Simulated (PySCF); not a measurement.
No⁷⁸⁺: ionisation energy

No⁷⁸⁺ [Ar] 3d6 (5D) → No⁷⁹⁺ [Ar] 3d5 (6S), as a difference of total energies. All numbers are calculated (PySCF 2.14, scalar relativity by spin-free X2C-1e, in an even-tempered Gaussian basis (16 s from 28 bohr⁻², ratio 2.5; 13 p from 37 bohr⁻², ratio 2.5; 7 d from 37 bohr⁻², ratio 2.5; 4 f from 140 bohr⁻², ratio 2.7; 3 g from 200 bohr⁻², ratio 2.7)). Correlated levels: outer shells: [Ne] frozen; virtual orbitals above 40 to 60 times the deepest correlated orbital energy dropped. The calculations carry no spin-orbit coupling.

```csv
method,ionisation energy (eV)
UHF,10578.2
LDA,10578.7
PBE,10581.6
PBE0,10581.3
r2SCAN,10582.2
PBEsol,10579.8
TPSS,10581.2
MP2 (outer shells),10579.5
SCS-MP2 (outer shells),10579.8
```

Spin-orbit coupling is strong in these open shells (close to jj coupling). The scalar numbers leave it out and a first-order estimate fails, so it can dominate the gap to the real levels.

Breit and QED terms and the two-electron picture change are absent.

For comparison: 10470 ± 120 eV (theoretical estimate listed by NIST; NIST Atomic Spectra Database, ionization energies).
